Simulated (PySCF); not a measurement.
Gas-phase reaction: InH3 + NH2 + 3 Cl → InCl3.NH3 + H2

Method: PySCF energies plus ideal-gas RRHO corrections (1 bar). † marks an energy on the PBE0/def2-TZVP geometry and frequencies. MP2 freezes the core. Open shells (unrestricted): NH2 (multiplicity 2), Cl (multiplicity 2, electronic degeneracy 6); the rest are closed-shell singlets. Spin-orbit splitting is ignored; it lowers the true energy and changes the entropy of Cl. In: scalar-relativistic def2 core potential, no spin-orbit coupling. Adducts (InCl3.NH3) have no counterpoise correction, and HF, PBE, BLYP, B3LYP and PBE0 lack dispersion. InH3, InCl3.NH3: computed as isolated molecules; such fragments, hydroxides, amides, oligomers or adducts are transient or little studied in the gas. MP2 isn't extrapolated to the basis-set limit; its ΔH°(298 K) is -1278.4 kJ in def2-SVP and -1336.3 kJ in def2-TZVPP. The harmonic model lacks anharmonicity and excited electronic states, which grow with temperature; levels with a mode under 35 cm⁻¹ are left out. Soft modes under 120 cm⁻¹ make the harmonic entropy rough for InCl3.NH3.

```csv
level,"ΔE electronic, kJ","ΔH°(298 K), kJ","ΔS°(298 K), J/K","ΔG°(1400 K), kJ"
BLYP/def2-TZVP†,-1236,-1198,-390,-660
HF/def2-TZVP†,-1011,-973,-390,-435
MP2/def2-TZVPP†,-1374,-1336,-390,-799
r2SCAN/def2-TZVP†,-1322,-1284,-390,-747
LDA/def2-TZVP†,-1496,-1458,-390,-921
ωB97M-V/def2-TZVP†,-1330,-1292,-390,-755
```
ΔH° is lowest at LDA/def2-TZVP† and highest at HF/def2-TZVP†. No reference value is set beside these.
